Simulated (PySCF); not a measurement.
## Peak assignment

Numbering as in the mapped SMILES `[NH2:1][c:2]1[cH:3][cH:4][cH:5][n:6][cH:7]1`. Each H is labelled by its parent atom.

Averaged over atoms made equivalent by symmetry, fast rotation or ring inversion, a single conformation, no relativistic terms, in vacuum. Couplings computed with B3LYP/pcJ-1 (spin–dipole term only in couplings to heteroatoms); KT2/pcSseg-2 with gauge-including orbitals; structure optimised with PBE0-D3(BJ)/def2-SVP; PySCF.

Shifts are taken against calculated references (same method and geometry level): ¹³C (σref 182.28), ¹H (σref 31.18) vs TMS.

Question: Assign these signals to the numbered atoms. ¹³C{¹H} NMR (computed): δ 141.7 (C), 137.1 (CH), 133.7 (CH), 121.9 (CH), 115.1 (CH).

Answer: 
141.7 → C2, aromatic carbon bearing nitrogen: the electronegative substituent deshields the carbon that carries it
137.1 → C5, aromatic CH next to a ring nitrogen
133.7 → C7, aromatic CH next to a ring nitrogen
121.9 → C4, aromatic CH
115.1 → C3, aromatic CH: it is ortho or para to a lone-pair donor and shielded by resonance

Question: Assign these signals to the numbered atoms. ¹H NMR (600 MHz, computed): δ 8.00 (d, J = 3.0 Hz, 1H), 7.86 (dd, J = 5.2, 1.2 Hz, 1H), 6.78 (dd, J = 8.9, 5.2 Hz, 1H), 6.60 (ddd, J = 8.9, 3.0, 1.2 Hz, 1H), 3.18 (br s, 2H).

Answer: 
| δ (ppm) | atoms | environment | reason |
| --- | --- | --- | --- |
| 8.00 | H(C7) | hydrogen on an aromatic CH next to a ring nitrogen | ring current plus the neighbouring ring nitrogen |
| 7.86 | H(C5) | hydrogen on an aromatic CH next to a ring nitrogen | – |
| 6.78 | H(C4) | hydrogen on an aromatic CH | the ring current deshields protons in the ring plane |
| 6.60 | H(C3) | hydrogen on an aromatic CH | – |
| 3.18 | H(N1) | hydrogen on an aniline-type nitrogen | exchangeable; this is the value without hydrogen bonding to other molecules |

Exchangeable OH/NH protons stand at their gas-phase positions; hydrogen bonding in a real sample shifts them, mostly to higher δ. Splittings below 1 Hz are ignored in the labels, and close J values are merged. Unscaled 3J(H,H) at this level run about 10 % above measured values. Shifts are as computed. Against solution values, carbons near 30 ppm lie about +3 ppm off and those near 130 ppm about -1 ppm. Of 1211 compounds with measured shifts, 218 miss one by over three times the rms of a fit or turn the order of signals round; such compounds aren't used in these exercises.

Wall times with 13 atoms in the input: B3LYP/pcJ-1 indirect spin-spin coupling, 38 s; KT2/pcSseg-2 NMR shielding, 61 s. They ran on one thread (processor not recorded). This isn't a like-for-like benchmark.
